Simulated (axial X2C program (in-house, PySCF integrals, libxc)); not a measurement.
**Excited states of CaRa by EOM-EE-CCSD**

Computed with an in-house all-electron X2C program for linear molecules (integrals from PySCF): two-component X2C with atomic mean-field Coulomb and Gaunt terms, Gaussian nuclei, basis Ra dyall-acv3z, Ca dyall-acv3z with contracted cores.

R = 4.716 Å (near the PBE0 minimum at charge 0 of the determinant lowest at the starting distance; the state shown can have its own minimum elsewhere).

Hartree–Fock spinors of CaRa (one of each Kramers pair; a window near the gap, which can cut inner shells):

```json
{"ω": "1/2", "occupied": "yes", "ε (eV)": "-26.41", "character": "100% Ra p"}
{"ω": "1/2", "occupied": "yes", "ε (eV)": "-20.13", "character": "99% Ra p"}
{"ω": "3/2", "occupied": "yes", "ε (eV)": "-20.13", "character": "100% Ra p"}
{"ω": "1/2", "occupied": "yes", "ε (eV)": "-5.87", "character": "59% Ca s, 23% Ra s, 7% Ra p"}
{"ω": "1/2", "occupied": "yes", "ε (eV)": "-4.14", "character": "49% Ra s, 17% Ca p, 16% Ca s"}
{"ω": "1/2", "occupied": "no", "ε (eV)": "0.06", "character": "52% Ra p, 37% Ca p, 7% Ra s"}
{"ω": "3/2", "occupied": "no", "ε (eV)": "0.10", "character": "60% Ra p, 38% Ca p"}
{"ω": "1/2", "occupied": "no", "ε (eV)": "0.12", "character": "42% Ra s, 26% Ca p, 22% Ra p"}
{"ω": "1/2", "occupied": "no", "ε (eV)": "0.19", "character": "90% Ra p, 9% Ca p"}
{"ω": "1/2", "occupied": "no", "ε (eV)": "0.27", "character": "64% Ra p, 31% Ca p, 4% Ra d"}
{"ω": "3/2", "occupied": "no", "ε (eV)": "0.27", "character": "54% Ra p, 40% Ca p, 5% Ra d"}
```

Vertical excitation energies from the closed-shell determinant state of CaRa:

| Ω | excitation (eV) | cm⁻¹ | hole of the leading pair | particle of the leading pair | weight of the pair (for Ω = 0 its time-reversed partner can hold as much again) | singles weight |
| --- | --- | --- | --- | --- | --- | --- |
| 0⁻ | 1.106 | 8919 | 40% Ra sσ, 25% Ca sσ, 15% Ca pσ | 28% Ca pπ, 27% Ra pπ, 18% Ca pσ | 0.45 | 0.94 |
| 1 | 1.151 | 9285 | 36% Ra sσ, 28% Ca sσ, 14% Ca pσ | 28% Ca pσ, 21% Ca pπ, 17% Ra pπ | 0.76 | 0.93 |
| 0⁺ | 1.158 | 9339 | 36% Ra sσ, 29% Ca sσ, 14% Ca pσ | 52% Ca pπ, 30% Ra pπ, 12% Ra dπ | 0.44 | 0.93 |
| 2 | 1.231 | 9927 | 36% Ca sσ, 28% Ra sσ, 12% Ca pσ | 62% Ca pπ, 18% Ra dπ, 15% Ra pπ | 0.89 | 0.93 |
| 1 | 1.251 | 10086 | 35% Ca sσ, 29% Ra sσ, 12% Ca pσ | 41% Ca pσ, 19% Ca pπ, 18% Ra pσ | 0.65 | 0.93 |
| 0⁻ | 1.257 | 10139 | 36% Ca sσ, 28% Ra sσ, 12% Ca pσ | 35% Ca pσ, 26% Ca pπ, 15% Ra pσ | 0.45 | 0.93 |
| 1 | 1.473 | 11882 | 41% Ra sσ, 23% Ca sσ, 15% Ca pσ | 46% Ca pπ, 32% Ra dπ, 13% Ra pπ | 0.48 | 0.88 |
| 0⁺ | 1.636 | 13196 | 52% Ra sσ, 17% Ca pσ, 13% Ca sσ | 54% Ra pπ, 10% Ra dπ, 10% Ca pπ | 0.33 | 0.94 |
| 0⁻ | 1.657 | 13365 | 53% Ra sσ, 18% Ca pσ, 13% Ca sσ | 56% Ra pπ, 11% Ra dσ, 8% Ca pπ | 0.31 | 0.96 |

This point took 57 s on 1 thread of Intel(R) Xeon(R) Platinum 8259CL CPU @ 2.50GHz (Skylake/Cascade Lake), with other jobs on the host.

Reference electrons by ω block (each with its −ω partner): 1/2: 33, 3/2: 15, 5/2: 5, 7/2: 1. 12 electrons of CaRa correlated (inner shells frozen), 88 natural virtual spinors (a truncated set); levels can be off by some tenths of an eV. Roots sought by Ω: (0: 5, 1: 4, 2: 3, 3: 1); rows need 60 % singles weight and stop where some Ω has no more roots. Missing are any skipped roots, higher Ω and states of a further excitation; these come out far too high here and may in truth be low or lowest. T1 of the reference 0.014 (Lee–Taylor). Number of frozen shells: Ra 5 s, 4 p, 3 d, 1 f; Ca 3 s, 2 p.
